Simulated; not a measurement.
All-electron atom: Ar V in [Ne] 3s1.5 3p2 4p0.5 (fractional occupations, a model configuration). Calculated with a radial shooting solver on a logarithmic mesh with Libxc functionals: scalar-relativistic Kohn-Sham, exchange-only PBE, spin-polarised, spherical densities, point nucleus; open shells are filled with parallel spins first.

Normalised radial functions P(r) = r R(r), r in bohr:

r          2p up  2p down  3s down
0.004705  0.0042   0.0042   0.0715
0.006908  0.0087   0.0087   0.1004
0.01022   0.0183   0.0183   0.1391
0.01501   0.0375   0.0375   0.1857
0.02221   0.0765   0.0765   0.2376
0.03261   0.1497   0.1497   0.2800
0.04788   0.2817   0.2817   0.2893
0.07085   0.5064   0.5063   0.2253
0.104     0.8288   0.8286   0.0534
0.154     1.2199   1.2195  -0.2251
0.226     1.5235   1.5234  -0.4815
0.3345    1.5359   1.5370  -0.4851
0.4911    1.1594   1.1609  -0.0576
0.7268    0.5830   0.5818   0.6327
1.067     0.1739   0.1699   1.0018
1.579     0.0227   0.0216   0.7466
2.318     0.0010   0.0009   0.2752
3.431     0.0000   0.0000   0.0382
5.037     0.0000   0.0000   0.0015
7.455     0.0000   0.0000   0.0000

2p up: eigenvalue -302.78 eV, 0 radial nodes, <r> = 0.375 bohr, 90 % of the charge inside 0.621 bohr. 2p down: eigenvalue -301.65 eV, 0 radial nodes, <r> = 0.374 bohr, 90 % of the charge inside 0.619 bohr. 3s down: eigenvalue -80.318 eV, 2 radial nodes at r = 0.113, 0.509 bohr, <r> = 1.25 bohr, 90 % of the charge inside 1.85 bohr.

The calculation behind this needed 0.13 s of wall time on one thread (processor not recorded).
